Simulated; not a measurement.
Input (B3LYP-D3(BJ)/def2-TZVP):

Input:
```yaml
crystal:
  periodic: [false, false, false]
  atoms:
    - {symbol: B, position_ang: [-0.10702008, -0.00961957, 0.01674950]}
    - {symbol: Cl, position_ang: [1.40343230, 0.07952790, 0.02012166]}
    - {symbol: H, position_ang: [-1.26582626, -0.07686230, 0.01181468]}
basis:
  gaussian:
    orbitals: def2-TZVP
hamiltonian:
  xc: b3lyp
  dispersion: d3bj
total_charge: 1
relax: {f_tol: 0.002, max_steps: 150}
```

End of the output:

```
these checks for a lower state are left out or cut short: starts, cluster_reference, orbital_swaps, neighbouring_geometries, increment
integrals: 0.01 GiB planned
476 factors; their error is unknown
mean field: 0.15 GiB planned
mean field -13207.21573137 eV, -485.3562259554 hartree, gradient 5.2e-6 eV, S^2 0.000000; 0 other end points of the search recorded, 0 dependent functions left out
the calculation of the forces begins
reference -13207.21590902 eV, -485.3562324840 hartree; 11, 11 occupied and 63, 63 virtual orbitals, 476 factors
relax step   3: F+E_penalty+E_count = -13207.28262657 eV  Δ(F+E_penalty+E_count) = -4.089e-2 eV  max|allowed force component| = 2.476e-1 eV/Å  Δτ_max = 0.0261 Å  (30 SCF iters, accepted)
these checks for a lower state are left out or cut short: starts, cluster_reference, orbital_swaps, neighbouring_geometries, increment
integrals: 0.01 GiB planned
476 factors; their error is unknown
mean field: 0.15 GiB planned
mean field evaluation 32: about -13207.1897 eV, gradient 3.3e-1 eV
mean field -13207.21642836 eV, -485.3562515695 hartree, gradient 1.1e-5 eV, S^2 0.000000; 0 other end points of the search recorded, 0 dependent functions left out
the calculation of the forces begins
reference -13207.21660620 eV, -485.3562581050 hartree; 11, 11 occupied and 63, 63 virtual orbitals, 476 factors
relax step   4: F+E_penalty+E_count = -13207.28328764 eV  Δ(F+E_penalty+E_count) = -6.611e-4 eV  max|allowed force component| = 1.442e-2 eV/Å  Δτ_max = 0.0035 Å  (30 SCF iters, accepted)
these checks for a lower state are left out or cut short: starts, cluster_reference, orbital_swaps, neighbouring_geometries, increment
integrals: 0.01 GiB planned
476 factors; their error is unknown
mean field: 0.15 GiB planned
mean field -13207.21643018 eV, -485.3562516364 hartree, gradient 4.1e-5 eV, S^2 0.000000; 0 other end points of the search recorded, 0 dependent functions left out
the calculation of the forces begins
reference -13207.21660802 eV, -485.3562581717 hartree; 11, 11 occupied and 63, 63 virtual orbitals, 476 factors
relax step   5: F+E_penalty+E_count = -13207.28328849 eV  Δ(F+E_penalty+E_count) = -8.511e-7 eV  max|allowed force component| = 1.103e-2 eV/Å  Δτ_max = 0.0003 Å  (19 SCF iters, accepted)
these checks for a lower state are left out or cut short: starts, cluster_reference, orbital_swaps, neighbouring_geometries, increment
integrals: 0.01 GiB planned
476 factors; their error is unknown
mean field: 0.15 GiB planned
mean field -13207.21643157 eV, -485.3562516873 hartree, gradient 8.6e-6 eV, S^2 0.000000; 0 other end points of the search recorded, 0 dependent functions left out
the calculation of the forces begins
reference -13207.21660941 eV, -485.3562582229 hartree; 11, 11 occupied and 63, 63 virtual orbitals, 476 factors
relax step   6: F+E_penalty+E_count = -13207.28328954 eV  Δ(F+E_penalty+E_count) = -1.049e-6 eV  max|allowed force component| = 2.131e-5 eV/Å  Δτ_max = 0.0001 Å  (20 SCF iters, accepted)
integrals: 0.01 GiB planned
476 factors; their error is unknown
mean field: 0.15 GiB planned
mean field evaluation 64: about -13207.2164 eV, gradient 2.2e-4 eV
mean field -13207.21643157 eV, -485.3562516873 hartree, gradient 2.2e-5 eV, S^2 0.000000; 1 other end points of the search recorded, 0 dependent functions left out
the calculation of the forces begins
reference -13207.21660941 eV, -485.3562582229 hartree; 11, 11 occupied and 63, 63 virtual orbitals, 476 factors
Total energy: -13207.28346738 eV, -485.3587152079 hartree
Atom 0 at    -0.130081    -0.010541     0.015800 Å, force    -0.000018    -0.000001    -0.000013 eV/Å
Atom 1 at     1.459459     0.082627     0.020671 Å, force    -0.000003    -0.000000     0.000005 eV/Å
Atom 2 at    -1.298792    -0.079040     0.012214 Å, force     0.000021     0.000001     0.000008 eV/Å
Dipole moment:    -0.622141    -0.036465    -0.001906 e Å
```
